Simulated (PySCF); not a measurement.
**Computed properties of GeHF₂Cl, SMILES [GeH]([Cl])([F])[F]**

GeHF₂Cl, SMILES [F][GeH]([F])[Cl]. Coordinates come from a B3LYP-D3(BJ)/def2-SVP optimisation. Other conformers were not sampled. All values are computed for the isolated molecule unless a solvent is named; none is compared with measurement here.

**Structure.** The optimised structure has Cs symmetry. All 9 harmonic modes at B3LYP-D3(BJ)/def2-SVP (PySCF) are real, so it is a minimum. With heavy atoms numbered as in [GeH:1]([F:2])([F:3])[Cl:4], the shortest bond between them is Ge1–F2 at 1.726 Å and the longest Ge1–Cl4 at 2.135 Å.

**Vibrations.** The strongest infrared lines (harmonic, unscaled, degenerate partners summed) lie at 713 cm⁻¹ (128 km/mol, H 81 %, F 11 %), 751 cm⁻¹ (74 km/mol, F 76 %, Ge 24 %), 447 cm⁻¹ (55 km/mol, Cl 66 %, Ge 32 %). The softest mode is at 178 cm⁻¹ and the zero-point energy is 8.9 kcal/mol.

**Electronic structure.** B3LYP/def2-TZVPD (PySCF) places the frontier levels at -9.74 and -1.57 eV, a gap of 8.17 eV, and gives a dipole moment of 2.24 D and a mean polarisability of 43.6 bohr³.

**Excitations.** TDA-ωB97X/def2-SVPD (PySCF) has S1 at 7.71 eV (161 nm, f = 0.030, weak); the most intense of the 10 singlets computed lies at 9.95 eV (f = 0.13). T1 (TDA) is at 7.03 eV, 0.68 eV under S1. No vertical singlet excitation falls in the visible range (under 3.1 eV).

**NMR.** GIAO shifts at PBE0/pcSseg-1 (PySCF) (non-relativistic, atoms alike by connectivity averaged): ¹H at 6.7 ppm against TMS; ¹⁹F at -134.3 ppm against CFCl3.
